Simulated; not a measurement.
Isolated molecules relaxed with PBE0-D4/def2-TZVP; ΔE leaves out vibrations. CCSD(T)/CBS adds triple-zeta CCSD(T) − MP2 to the extrapolated MP2 energy (def2 sets, frozen cores). This one scheme is used for every species. Functionals use def2-TZVPP. Each species was taken in one conformer, which may not be the lowest.

`CC[Si](O)(F)F` + H–F → `O[Si](F)(F)F` + `CC`  (ligand exchange at the Si–C bond)

```json
{"level": "LDA (SPW92)", "ΔE (kJ/mol)": "-131.2", "difference from CCSD(T)/CBS": "11.0"}
{"level": "PBE-D4", "ΔE (kJ/mol)": "-129.2", "difference from CCSD(T)/CBS": "13.0"}
{"level": "PBE0-D4", "ΔE (kJ/mol)": "-134.2", "difference from CCSD(T)/CBS": "8.0"}
{"level": "CAM-B3LYP-D4", "ΔE (kJ/mol)": "-147.5", "difference from CCSD(T)/CBS": "-5.3"}
{"level": "PBE0", "ΔE (kJ/mol)": "-140.3", "difference from CCSD(T)/CBS": "1.9"}
{"level": "CCSD/def2-SVP", "ΔE (kJ/mol)": "-139.5", "difference from CCSD(T)/CBS": "2.7"}
{"level": "HF/def2-TZVPP", "ΔE (kJ/mol)": "-173.0", "difference from CCSD(T)/CBS": "-30.8"}
{"level": "SCS-MP2/def2-TZVPP", "ΔE (kJ/mol)": "-149.5", "difference from CCSD(T)/CBS": "-7.3"}
{"level": "SCS-MP2/def2-QZVPP", "ΔE (kJ/mol)": "-149.3", "difference from CCSD(T)/CBS": "-7.1"}
{"level": "CCSD/CBS(def2)", "ΔE (kJ/mol)": "-146.1", "difference from CCSD(T)/CBS": "-3.9"}
{"level": "CCSD(T)/CBS", "ΔE (kJ/mol)": "-142.2", "difference from CCSD(T)/CBS": "0"}
```

Largest T1 diagnostic among the species: 0.011.

From PBE to PBE0 (25 % exact exchange), in def2-TZVPP and without D4, ΔE moves by −4.2 kJ/mol. At CCSD(T), def2-SVP lies +4.8 kJ/mol from the extrapolated value and def2-TZVPP −2.3 kJ/mol. The D4 term adds +10.8 kJ/mol with B3LYP and +6.1 kJ/mol with PBE0; it sums over pairs of atoms, weighted by their polarisabilities, and B3LYP, whose exchange is more repulsive, gets the larger term.

CCSD(T)/CBS has its own doubt, a few kJ/mol and more with outer-core shells, so smaller differences from it don't rank the levels.

B3LYP here is the variant with VWN-RPA as its local correlation; programs differ in this.

Wall times of runs on species here (2 to 12 atoms): PBE0-D4/def2-TZVPP single point (4 runs), 0.15 to 3.4 s each on 2 to 4 threads; CCSD(T)/def2-SVP single point (4 runs), 0.15 to 9.5 s each on 2 to 4 threads; B3LYP-D4/def2-TZVPP single point (4 runs), 0.25 to 6.5 s each on 2 to 4 threads; PBE0-D4/def2-TZVP relaxation (4 runs), 0.76 to 30 s each on 2 to 4 threads; MP2/def2-QZVPP single point (2 runs), 7.5 to 25 s each on 2 to 4 threads; CCSD(T)/def2-QZVPP single point (2 runs), 0.75 s to 4.8 min each on 2 threads. The processor was Arm Neoverse V2 (where recorded). Some hosts were shared, and the program was a development build.
